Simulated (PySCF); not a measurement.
PySCF job for GeFCl₂Br, SMILES [F][Ge]([Cl])([Cl])[Br], TDDFT-PBE/def2-SVPD. Geometry: B3LYP-D3(BJ)/def2-SVP.

```python
import numpy as np
from pyscf import gto, scf, dft, tdscf

mol = gto.M(
    atom='''
    F    -0.65598725   -1.93659066   -0.00000000
    Ge   -0.40653181   -0.22709050   -0.00000000
    Cl   -1.33942330    0.55353741    1.75663599
    Cl   -1.33942330    0.55353741   -1.75663599
    Br    1.84152273    0.16788400    0.00000000
    ''',
    basis='def2-SVPD',
    charge=0,
    spin=0,
    symmetry=True,
    max_memory=1600,
    verbose=4,
)
mf = dft.RKS(mol, xc='pbe').density_fit(auxbasis='def2-universal-jkfit')
mf.grids.level = 3
mf.conv_tol = 1e-9
mf.max_cycle = 100
mf.kernel()
mf.grids = dft.Grids(mol).set(level=1).build(with_non0tab=True)  # coarser grid for the response kernel
td = tdscf.TDDFT(mf)
td.singlet = True
td.nstates = 10
td.conv_tol = 1e-4
td.positive_eig_threshold = 1e-6
td.kernel(x0=td.get_init_guess(mf, 15))
td.analyze()
tt = tdscf.TDA(mf)
tt.singlet = False
tt.nstates = 4
tt.conv_tol = 1e-4
tt.positive_eig_threshold = 1e-6
tt.kernel(x0=tt.get_init_guess(mf, 9))
tt.analyze(verbose=3)
```

Log of the run:

```
PySCF version 2.14.0

[INPUT] verbose = 4
[INPUT] num. atoms = 5
[INPUT] num. electrons = 110
[INPUT] charge = 0
[INPUT] spin (= nelec alpha-beta = 2S) = 0
[INPUT] symmetry True subgroup None
[INPUT] Mole.unit = angstrom
[INPUT] Symbol           X                Y                Z      unit          X                Y                Z       unit  Magmom
[INPUT]  1 F     -0.655987250000  -1.936590660000   0.000000000000 AA   -1.239636243707  -3.659625962791   0.000000000000 Bohr   0.0
[INPUT]  2 Ge    -0.406531810000  -0.227090500000   0.000000000000 AA   -0.768233781824  -0.429138850491   0.000000000000 Bohr   0.0
[INPUT]  3 Cl    -1.339423300000   0.553537410000   1.756635990000 AA   -2.531143201861   1.046034104601   3.319560921654 Bohr   0.0
[INPUT]  4 Cl    -1.339423300000   0.553537410000  -1.756635990000 AA   -2.531143201861   1.046034104601  -3.319560921654 Bohr   0.0
[INPUT]  5 Br     1.841522730000   0.167884000000   0.000000000000 AA    3.479973611861   0.317254780696   0.000000000000 Bohr   0.0

nuclear repulsion = 936.083926149583
point group symmetry = Cs
symmetry origin: [ 3.09227914e-09 -8.07434927e-17  0.00000000e+00]
symmetry axis x: [ 1.00000000e+00 -1.84332432e-09  2.73662830e-17]
symmetry axis y: [-1.84332432e-09 -1.00000000e+00 -2.03265061e-17]
symmetry axis z: [ 0.00000000e+00 -2.03265044e-17  1.00000000e+00]
num. orbitals of irrep A' = 97
num. orbitals of irrep A" = 59
number of shells = 60
number of NR pGTOs = 286
number of NR cGTOs = 156
basis = def2-SVPD
ecp = {}


[settings echo left out]
init E= -5668.21284230874
HOMO (A") = -0.309432430062897  LUMO (A') = -0.122387926105754  gap/eV = 5.08974
cycle= 1 E= -5669.35644717462  delta_E= -1.14  |g|= 0.888  |ddm|= 3.24
HOMO (A") = -0.26589571556405  LUMO (A') = -0.164642119947219  gap/eV = 2.75525
cycle= 2 E= -5668.76091103851  delta_E= 0.596  |g|= 2.05  |ddm|= 2.96
HOMO (A") = -0.285397716245589  LUMO (A') = -0.13724712783883  gap/eV = 4.03138
cycle= 3 E= -5669.46507402411  delta_E= -0.704  |g|= 0.338  |ddm|= 2.06
HOMO (A") = -0.295451865622481  LUMO (A') = -0.134411604160158  gap/eV = 4.38213
cycle= 4 E= -5669.48292431677  delta_E= -0.0179  |g|= 0.108  |ddm|= 0.431
HOMO (A") = -0.297960226133247  LUMO (A') = -0.139879742841246  gap/eV = 4.30159
cycle= 5 E= -5669.48470380095  delta_E= -0.00178  |g|= 0.0416  |ddm|= 0.146
HOMO (A") = -0.297131322669127  LUMO (A') = -0.137268673887446  gap/eV = 4.35008
cycle= 6 E= -5669.48521027932  delta_E= -0.000506  |g|= 0.00839  |ddm|= 0.0647
HOMO (A") = -0.296537493641935  LUMO (A') = -0.137384409756478  gap/eV = 4.33078
cycle= 7 E= -5669.48522817849  delta_E= -1.79e-05  |g|= 0.0024  |ddm|= 0.0123
HOMO (A") = -0.29671735178596  LUMO (A') = -0.137398635480904  gap/eV = 4.33528
cycle= 8 E= -5669.48522966062  delta_E= -1.48e-06  |g|= 0.000911  |ddm|= 0.00371
HOMO (A") = -0.296677290416185  LUMO (A') = -0.137400199507441  gap/eV = 4.33415
cycle= 9 E= -5669.48522983  delta_E= -1.69e-07  |g|= 5.67e-05  |ddm|= 0.00103
HOMO (A") = -0.296675298915179  LUMO (A') = -0.137396760091532  gap/eV = 4.33419
cycle= 10 E= -5669.48522983064  delta_E= -6.4e-10  |g|= 3.77e-05  |ddm|= 0.000101
HOMO (A") = -0.296675386575113  LUMO (A') = -0.137397300059103  gap/eV = 4.33418
cycle= 11 E= -5669.485229831  delta_E= -3.53e-10  |g|= 4.54e-06  |ddm|= 4.46e-05
HOMO (A") = -0.296676066835062  LUMO (A') = -0.137397486639091  gap/eV = 4.33419
Extra cycle  E= -5669.48522983099  delta_E= 5.46e-12  |g|= 8.7e-06  |ddm|= 1.37e-05
converged SCF energy = -5669.48522983099
tot grids = 32680
Overwritten attributes  positive_eig_threshold  of <class 'pyscf.tdscf.rks.CasidaTDDFT'>


******** <class 'pyscf.tdscf.rks.CasidaTDDFT'> for <class 'pyscf.df.df_jk.DFSymAdaptedRKS'> ********
nstates = 10 singlet
deg_eia_thresh = 1.000e-03
wfnsym = None
conv_tol = 0.0001
eigh lindep = 1e-12
eigh level_shift = 0
eigh max_cycle = 100


Excitation energies (eV)
[4.51669564 4.60556288 4.99805579 5.25673569 5.41578752 5.50991071
 6.52648224 6.61484239 7.07947276 7.25593371]

** Singlet excitation energies and oscillator strengths **
Excited State   1:   A"      4.51670 eV    274.50 nm  f=0.0037
      55 -> 56       -0.70499
Excited State   2:   A'      4.60556 eV    269.21 nm  f=0.0051
      54 -> 56       -0.70493
Excited State   3:   A"      4.99806 eV    248.06 nm  f=0.0080
      53 -> 56       -0.69875
Excited State   4:   A"      5.25674 eV    235.86 nm  f=0.0092
      52 -> 56       -0.69859
Excited State   5:   A'      5.41579 eV    228.93 nm  f=0.0342
      49 -> 56        0.10505
      50 -> 56        0.12734
      51 -> 56        0.68132
Excited State   6:   A'      5.50991 eV    225.02 nm  f=0.0164
      50 -> 56        0.69098
      51 -> 56       -0.11730
Excited State   7:   A'      6.52648 eV    189.97 nm  f=0.0553
      47 -> 56       -0.11800
      49 -> 56       -0.66069
      54 -> 57       -0.15269
      55 -> 59        0.11451
Excited State   8:   A"      6.61484 eV    187.43 nm  f=0.0409
      46 -> 56        0.11265
      48 -> 56        0.67915
Excited State   9:   A"      7.07947 eV    175.13 nm  f=0.0002
      55 -> 57        0.70379
Excited State  10:   A'      7.25593 eV    170.87 nm  f=0.0019
      54 -> 57       -0.57473
      55 -> 59       -0.39490

** Transition electric dipole moments (AU) **
state          X           Y           Z        Dip. S.      Osc.
  1         0.0000      0.0000     -0.1830      0.0335      0.0037
  2         0.1714     -0.1255     -0.0000      0.0451      0.0051
  3        -0.0000     -0.0000      0.2553      0.0652      0.0080
  4        -0.0000     -0.0000     -0.2673      0.0715      0.0092
  5         0.4900      0.1313      0.0000      0.2574      0.0342
  6        -0.2290      0.2629     -0.0000      0.1216      0.0164
  7         0.5862     -0.0435      0.0000      0.3456      0.0553
  8         0.0000      0.0000     -0.5022      0.2522      0.0409
  9        -0.0000      0.0000      0.0369      0.0014      0.0002
 10        -0.0975     -0.0347     -0.0000      0.0107      0.0019

** Transition velocity dipole moments (imaginary part, AU) **
state          X           Y           Z        Dip. S.      Osc.
  1         0.0000      0.0000     -0.0319      0.0010      0.0041
  2         0.0293     -0.0226     -0.0000      0.0014      0.0054
  3        -0.0000     -0.0000      0.0476      0.0023      0.0082
  4        -0.0000     -0.0000     -0.0527      0.0028      0.0096
  5         0.0970      0.0260      0.0000      0.0101      0.0338
  6        -0.0466      0.0537     -0.0000      0.0051      0.0166
  7         0.1419     -0.0112      0.0000      0.0202      0.0563
  8         0.0000      0.0000     -0.1245      0.0155      0.0425
  9        -0.0000      0.0000      0.0098      0.0001      0.0002
 10        -0.0254     -0.0093     -0.0000      0.0007      0.0018

** Transition magnetic dipole moments (imaginary part, AU) **
state          X           Y           Z
  1        -0.0155      0.4832     -0.0000
  2        -0.0000      0.0000     -0.3018
  3         0.2390      0.0419      0.0000
  4         0.0134     -0.1111     -0.0000
  5         0.0000      0.0000     -0.0914
  6         0.0000     -0.0000      0.0223
  7        -0.0000      0.0000      0.0200
  8         0.0149      0.0843     -0.0000
  9         0.2274      0.4929      0.0000
 10         0.0000     -0.0000     -0.1698
Overwritten attributes  positive_eig_threshold  of <class 'pyscf.tdscf.rks.TDA'>


******** <class 'pyscf.tdscf.rks.TDA'> for <class 'pyscf.df.df_jk.DFSymAdaptedRKS'> ********
nstates = 4 triplet
deg_eia_thresh = 1.000e-03
wfnsym = None
conv_tol = 0.0001
eigh lindep = 1e-12
eigh level_shift = 0
eigh max_cycle = 100


Excitation energies (eV)
[4.16501356 4.25078042 4.66844633 4.92460544]

** Triplet excitation energies and oscillator strengths **
Excited State   1:   A"      4.16501 eV    297.68 nm  f=0.0000
Excited State   2:   A'      4.25078 eV    291.67 nm  f=0.0000
Excited State   3:   A"      4.66845 eV    265.58 nm  f=0.0000
Excited State   4:   A"      4.92461 eV    251.76 nm  f=0.0000
```

Self-consistency was reached.
